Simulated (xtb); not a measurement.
xtb input (GFN1-xTB):

```bash
xtb mol.xyz --gfn 1 --sp --chrg 1 --uhf 0
```
mol.xyz:
```
2

Zn    -0.00000000    -0.00000000    -0.74981373
Cl     0.00000000     0.00000000     1.32320071
```

Output:

```
-----------------------------------------------------------
     |                   =====================                   |
     |                           x T B                           |
     |                   =====================                   |
     |                         S. Grimme                         |
     |          Mulliken Center for Theoretical Chemistry        |
     |                    University of Bonn                     |
      -----------------------------------------------------------

   xtb is free software: you can redistribute it and/or modify it under
   the terms of the GNU Lesser General Public License as published by
   the Free Software Foundation, either version 3 of the License, or
   (at your option) any later version.

   xtb is distributed in the hope that it will be useful,
   but WITHOUT ANY WARRANTY; without even the implied warranty of
   MERCHANTABILITY or FITNESS FOR A PARTICULAR PURPOSE.  See the
   GNU Lesser General Public License for more details.

   Cite this work as:
   * C. Bannwarth, E. Caldeweyher, S. Ehlert, A. Hansen, P. Pracht,
     J. Seibert, S. Spicher, S. Grimme, WIREs Comput. Mol. Sci., 2020, 11,
     e01493. DOI: 10.1002/wcms.1493

   for GFN2-xTB:
   * C. Bannwarth, S. Ehlert and S. Grimme., J. Chem. Theory Comput., 2019,
     15, 1652-1671. DOI: 10.1021/acs.jctc.8b01176
   for GFN1-xTB:
   * S. Grimme, C. Bannwarth, P. Shushkov, J. Chem. Theory Comput., 2017,
     13, 1989-2009. DOI: 10.1021/acs.jctc.7b00118
   for GFN0-xTB:
   * P. Pracht, E. Caldeweyher, S. Ehlert, S. Grimme, ChemRxiv, 2019, preprint.
     DOI: 10.26434/chemrxiv.8326202.v1
   for GFN-FF:
   * S. Spicher and S. Grimme, Angew. Chem. Int. Ed., 2020, 59, 15665-15673.
     DOI: 10.1002/anie.202004239

   for ALPB and GBSA implicit solvation:
   * S. Ehlert, M. Stahn, S. Spicher, S. Grimme, J. Chem. Theory Comput.,
     2021, 17, 4250-4261. DOI: 10.1021/acs.jctc.1c00471

   for ddCOSMO and CPCM-X implicit solvation:
   * M. Stahn, S. Ehlert, S. Grimme, J. Phys. Chem. A,
     2023, XX, XXXX-XXXX. DOI: 10.1021/acs.jpca.3c04382

   for DFT-D4:
   * E. Caldeweyher, C. Bannwarth and S. Grimme, J. Chem. Phys., 2017,
     147, 034112. DOI: 10.1063/1.4993215
   * E. Caldeweyher, S. Ehlert, A. Hansen, H. Neugebauer, S. Spicher,
     C. Bannwarth and S. Grimme, J. Chem. Phys., 2019, 150, 154122.
     DOI: 10.1063/1.5090222
   * E. Caldeweyher, J.-M. Mewes, S. Ehlert and S. Grimme, Phys. Chem. Chem. Phys.
     2020, 22, 8499-8512. DOI: 10.1039/D0CP00502A

   for sTDA-xTB:
   * S. Grimme and C. Bannwarth, J. Chem. Phys., 2016, 145, 054103.
     DOI: 10.1063/1.4959605

   in the mass-spec context:
   * V. Asgeirsson, C. Bauer and S. Grimme, Chem. Sci., 2017, 8, 4879.
     DOI: 10.1039/c7sc00601b
   * J. Koopman and S. Grimme, ACS Omega 2019, 4, 12, 15120-15133.
     DOI: 10.1021/acsomega.9b02011

   for metadynamics refer to:
   * S. Grimme, J. Chem. Theory Comput., 2019, 155, 2847-2862
     DOI: 10.1021/acs.jctc.9b00143

   for SPH calculations refer to:
   * S. Spicher and S. Grimme, J. Chem. Theory Comput., 2021, 17, 1701-1714
     DOI: 10.1021/acs.jctc.0c01306

   for ONIOM refer to:
   * C. Plett, A. Katbashev, S. Ehlert, S. Grimme, M. Bursch,
     Phys. Chem. Chem. Phys., 2023, 25, 17860-17868. DOI: 10.1039/D3CP02178E

   for DIPRO refer to:
   * J. Kohn, N. Gildemeister, S. Grimme, D. Fazzi, A. Hansen,
     J. Chem. Phys., 2023, just accepted.

   for PTB refer to:
   * S. Grimme, M. Mueller, A. Hansen, J. Chem. Phys., 2023, 158, 124111.
     DOI: 10.1063/5.0137838

   with help from (in alphabetical order)
   P. Atkinson, C. Bannwarth, F. Bohle, G. Brandenburg, E. Caldeweyher
   M. Checinski, S. Dohm, S. Ehlert, S. Ehrlich, I. Gerasimov, C. Hölzer
   A. Katbashev, J. Kohn, J. Koopman, C. Lavigne, S. Lehtola, F. März, M. Müller,
   F. Musil, H. Neugebauer, J. Pisarek, C. Plett, P. Pracht, F. Pultar,
   J. Seibert, P. Shushkov, S. Spicher, M. Stahn, M. Steiner, T. Strunk,
   J. Stückrath, T. Rose, and J. Unsleber

   ID    Z sym.   atoms
    1   30 Zn     1
    2   17 Cl     2

           -------------------------------------------------
          |                Calculation Setup                |
           -------------------------------------------------

           -------------------------------------------------
          |                 G F N 1 - x T B                 |
           -------------------------------------------------

        Reference                      10.1021/acs.jctc.7b00118
      * Hamiltonian:
        H0-scaling (s, p, d)           1.850000    2.250000    2.000000
        zeta-weighting                 0.000000
      * Dispersion:
        s8                             2.400000
        a1                             0.630000
        a2                             5.000000
        s9                             0.000000
      * Repulsion:
        kExp                           1.500000
        rExp                           1.000000
      * Coulomb:
        alpha                          2.000000
        third order                    atomic
        anisotropic                    false
      * Halogen bond correction:
        rad-scale                      1.300000
        damping                        0.440000

          ...................................................
          :                      SETUP                      :
          :.................................................:
          :  # basis functions                  14          :
          :  # atomic orbitals                  13          :
          :  # shells                            5          :
          :  # electrons                         8          :
          :  # halogen bonds                     0          :
          :  max. iterations                   250          :
          :  Hamiltonian                  GFN1-xTB          :
          :  restarted?                      false          :
          :  GBSA solvation                  false          :
          :  PC potential                    false          :
          :  electronic temp.          300.0000000     K    :
          :  accuracy                    1.0000000          :
          :  -> integral cutoff          0.2500000E+02      :
          :  -> integral neglect         0.1000000E-07      :
          :  -> SCF convergence          0.1000000E-05 Eh   :
          :  -> wf. convergence          0.2000000E-04 e    :
          :  Broyden damping             0.4000000          :
          :  net charge                          1          :
          :  unpaired electrons                  0          :
          ...................................................

 iter      E             dE          RMSdq      gap      omega  full diag
   1     -4.5333905 -0.453339E+01  0.499E+00    2.04       0.0  T
   2     -4.5389455 -0.555502E-02  0.568E+00    3.35       1.0  T
   3     -4.5851721 -0.462266E-01  0.198E+00    2.68       1.0  T
   4     -4.5860200 -0.847875E-03  0.625E-01    2.47       1.0  T
   5     -4.5869640 -0.944060E-03  0.359E-02    2.56       2.0  T
   6     -4.5869663 -0.232034E-05  0.147E-02    2.55       4.8  T
   7     -4.5869668 -0.433050E-06  0.124E-03    2.55      56.8  T
   8     -4.5869668 -0.334724E-08  0.604E-06    2.55   11698.5  T
   9     -4.5869668 -0.728306E-13  0.158E-07    2.55  100000.0  T

   *** convergence criteria satisfied after 9 iterations ***

         #    Occupation            Energy/Eh            Energy/eV
      -------------------------------------------------------------
         1        2.0000           -1.1654842             -31.7144
         2        2.0000           -0.7389501             -20.1079
         3        2.0000           -0.6977033             -18.9855
         4        2.0000           -0.6977033             -18.9855 (HOMO)
         5                         -0.6039746             -16.4350 (LUMO)
         6                         -0.4151536             -11.2969
         7                         -0.4151536             -11.2969
         8                         -0.3003250              -8.1723
         9                         -0.3003250              -8.1723
       ...                                ...                  ...
        13                         -0.1803953              -4.9088
      -------------------------------------------------------------
                  HL-Gap            0.0937287 Eh            2.5505 eV
             Fermi-level           -0.6508389 Eh          -17.7102 eV

 SCC (total)                   0 d,  0 h,  0 min,  0.003 sec
 SCC setup                      ...        0 min,  0.000 sec (  5.204%)
 Dispersion                     ...        0 min,  0.000 sec (  2.145%)
 classical contributions        ...        0 min,  0.000 sec (  1.748%)
 integral evaluation            ...        0 min,  0.001 sec ( 21.008%)
 iterations                     ...        0 min,  0.001 sec ( 46.600%)
 molecular gradient             ...        0 min,  0.000 sec ( 15.305%)
 printout                       ...        0 min,  0.000 sec (  7.462%)

         :::::::::::::::::::::::::::::::::::::::::::::::::::::
         ::                     SUMMARY                     ::
         :::::::::::::::::::::::::::::::::::::::::::::::::::::
         :: total energy              -4.580073795178 Eh    ::
         :: gradient norm              0.034095796162 Eh/a0 ::
         :: HOMO-LUMO gap              2.550488490247 eV    ::
         ::.................................................::
         :: SCC energy                -4.586966767113 Eh    ::
         :: -> electrostatic           0.122916225939 Eh    ::
         :: repulsion energy           0.007271256273 Eh    ::
         :: dispersion energy         -0.000378284338 Eh    ::
         :: halogen bond corr.         0.000000000000 Eh    ::
         :: add. restraining           0.000000000000 Eh    ::
         :: total charge               1.000000000000 e     ::
         :::::::::::::::::::::::::::::::::::::::::::::::::::::

           -------------------------------------------------
          |                Property Printout                |
           -------------------------------------------------

    * Orbital Energies and Occupations

         #    Occupation            Energy/Eh            Energy/eV
      -------------------------------------------------------------
         1        2.0000           -1.1654842             -31.7144
         2        2.0000           -0.7389501             -20.1079
         3        2.0000           -0.6977033             -18.9855
         4        2.0000           -0.6977033             -18.9855 (HOMO)
         5                         -0.6039746             -16.4350 (LUMO)
         6                         -0.4151536             -11.2969
         7                         -0.4151536             -11.2969
         8                         -0.3003250              -8.1723
         9                         -0.3003250              -8.1723
        10                         -0.2924006              -7.9566
        11                         -0.2915191              -7.9326
        12                         -0.2915191              -7.9326
        13                         -0.1803953              -4.9088
      -------------------------------------------------------------
                  HL-Gap            0.0937287 Eh            2.5505 eV
             Fermi-level           -0.6508389 Eh          -17.7102 eV

  Mulliken/CM5 charges         n(s)   n(p)   n(d)
     1Zn    0.74415  0.80493   0.915  0.340  0.000
     2Cl    0.25585  0.19507   1.924  4.822 -0.002

Wiberg/Mayer (AO) data.
largest (>0.10) Wiberg bond orders for each atom

 ---------------------------------------------------------------------------
     #   Z sym  total        # sym  WBO       # sym  WBO       # sym  WBO
Note: The following floating-point exceptions are signalling: IEEE_DENORMAL
normal termination of xtb
 ---------------------------------------------------------------------------
     1  30 Zn   1.633 --     2 Cl   1.633
     2  17 Cl   1.633 --     1 Zn   1.633
 ---------------------------------------------------------------------------

Topologies differ in total number of bonds
Writing topology from bond orders to xtbtopo.mol

 dipole moment from electron density (au)
     X       Y       Z
  -0.0000   0.0000  -1.1152  total (Debye):    2.835

           -------------------------------------------------
          | TOTAL ENERGY               -4.580073795178 Eh   |
          | GRADIENT NORM               0.034095796162 Eh/α |
          | HOMO-LUMO GAP               2.550488490247 eV   |
           -------------------------------------------------

------------------------------------------------------------------------
------------------------------------------------------------------------
 total:
 SCF:
```
